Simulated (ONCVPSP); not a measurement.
**polonium (Po): excitation energies, all-electron against ONCV**

Po, optimised norm-conserving Vanderbilt (ONCV), made with ONCVPSP 4.0.1 (PBE, scalar-relativistic). Core [Xe] 4f14 5d10, reference 6s2 6p4. Waves: 6s: rc 1.75 bohr, ncon 3, nbas 6, qcut 3.2 1/bohr, 2 projectors, debl 3.4 Ha; 6p: rc 2.50 bohr, ncon 4, nbas 8, qcut 3.2 1/bohr, 2 projectors, debl 1.6 Ha. Local part: polynomial inside 1.20 bohr (lpopt 5, dvloc0 1 Ha). Core correction: Teter function, fcfact 5.5, rcfact 1.25.

Energies are relative to the spin-unpolarised reference configuration 6s2 6p4; without spin polarisation the order of configurations can differ from experiment.

Problem. Give the all-electron excitation energy and the error of the potential for: 6s2 6p3; 6s2 6p2; 6s2 6p1; 6s2 6p3.5.

Solution.

```tsv
valence configuration	charge	ΔE all-electron (eV)	error AE − PS (meV)
6s2 6p3	+1	9.210	-10
6s2 6p2	+2	26.205	-59
6s2 6p1	+3	51.714	-194
6s2 6p3.5	+0.5	3.686	-2.7
```

Note: ghosts flagged at negative energy: s at -119.5 eV, p at -25.4 eV; GHOST(+) flagged for s at 192.2 eV. A true bound ghost makes a file unfit for plane-wave use.

The ONCVPSP run behind this took 3.3 s (wall time) on one thread (processor not recorded).
